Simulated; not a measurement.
The gradient vanishes at this geometry of C5H6 (point group Cs).

```xyz
11

C      1.3982     0.2043    -0.5090
C      0.6290    -0.9618    -0.2770
C     -0.6240    -0.9361     0.1887
C     -1.3767     0.3068     0.5242
C      2.0554     1.1935    -0.7075
H      1.1042    -1.9128    -0.4964
H     -1.1247    -1.8887     0.3312
H     -1.4638     0.9594    -0.3494
H     -2.3801     0.0839     0.8861
H     -0.8552     0.8849     1.2925
H      2.6375     2.0666    -0.8834
```
Charge 0, spin multiplicity 1.

Task: Is this stationary point a minimum or a saddle point for PBE0-D3(BJ)/def2-TZVP, restricted? Give the evidence from the Hessian.

Result: First-order saddle, 150i cm⁻¹. Vibrational wavenumbers (cm⁻¹): 150i, 143, 274, 374, 526, 644 (the lowest ones). The lowest imaginary mode moves mainly H8, H10, H9. Stepping along it and relaxing lowers the energy by 1.26 kcal/mol: the bonds are kept (that point against this one: another conformation, C–C–C–H torsions 0/121/180° against 59/180°), and the point group is then Cs (minimum). The finite-difference Hessian keeps the D3 coordination weights fixed. Another start of this set ends 2.47 kcal/mol lower than the final point (C=C=CC=C; Cs).
